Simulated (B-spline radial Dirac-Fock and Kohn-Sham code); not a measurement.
## Form factor and incoherent scattering function of Rn²²⁺

System: the Rn²²⁺ ion in the configuration [Kr] 4d10 4f14 5s2 5p2.

The run's input, task.json:

```json
{"items": [{
  "Z": 86,
  "q": 22,
  "cfg": [[1, 0, 2], [2, 0, 2], [2, 1, 6], [3, 0, 2], [3, 1, 6], [3, 2, 10], [4, 0, 2], [4, 1, 6], [4, 2, 10], [4, 3, 14], [5, 0, 2], [5, 1, 2]],
  "A": 222,
  "rrms": 5.6915,
  "do": ["scatter"],
  "s": [0.0, 0.07, 0.08, 0.1, 0.12, 0.15, 0.19, 0.24, 0.29, 0.36, 0.45, 0.56, 0.69, 0.85, 1.06, 1.31, 1.62, 2.01, 2.49, 3.08, 3.82, 4.73, 5.85],
  "pz": [0, 0.1, 0.15, 0.21, 0.31, 0.45, 0.66, 0.97, 1.4, 2.1, 3.0, 4.4, 6.4, 9.4, 14.0, 20.0, 29.0, 43.0, 62.0, 91.0, 130.0],
  "hv_scatter": [1000, 2000, 5000, 10000, 17479.3, 20000, 50000, 500000]
}]}
```

Launch: `python xray_run.py task.json out`

Method: Dirac-Fock orbitals of the configuration average with a finite nucleus. Computed with a radial finite-basis atomic code. f₀ is the Fourier transform of the spherical electron density, S the Waller-Hartree incoherent function, and s = sin θ/λ. The electron scattering factor follows from the Mott-Bethe formula f_e = 0.023934 Å⁻¹·(Z − f₀)/s².

| s (Å⁻¹) | f₀ | S | f_e (Å) |
| --- | --- | --- | --- |
| 0 | 64.000 | 0.000 | – |
| 0.07 | 63.692 | 0.274 | 108.963 |
| 0.08 | 63.598 | 0.357 | 83.775 |
| 0.1 | 63.375 | 0.554 | 54.152 |
| 0.12 | 63.103 | 0.791 | 38.057 |
| 0.15 | 62.609 | 1.216 | 24.882 |
| 0.19 | 61.796 | 1.901 | 16.047 |
| 0.24 | 60.553 | 2.914 | 10.574 |
| 0.29 | 59.086 | 4.059 | 7.659 |
| 0.36 | 56.725 | 5.802 | 5.406 |
| 0.45 | 53.313 | 8.136 | 3.863 |
| 0.56 | 48.848 | 10.953 | 2.835 |
| 0.69 | 43.559 | 14.107 | 2.134 |
| 0.85 | 37.517 | 17.704 | 1.606 |
| 1.06 | 30.826 | 21.992 | 1.175 |
| 1.31 | 24.788 | 26.488 | 0.854 |
| 1.62 | 19.759 | 31.324 | 0.604 |
| 2.01 | 16.071 | 36.616 | 0.414 |
| 2.49 | 13.425 | 41.931 | 0.280 |
| 3.08 | 10.879 | 46.586 | 0.190 |
| 3.82 | 8.158 | 50.458 | 0.128 |
| 4.73 | 6.032 | 53.705 | 0.086 |
| 5.85 | 4.814 | 56.438 | 0.057 |

f₀ starts at the number of electrons, 64, and has fallen to half at s ≈ 1.02 Å⁻¹. The sum of ⟨r²⟩ over the electrons is 8.568 bohr². For an ion f_e diverges as s goes to zero, because of the net charge.
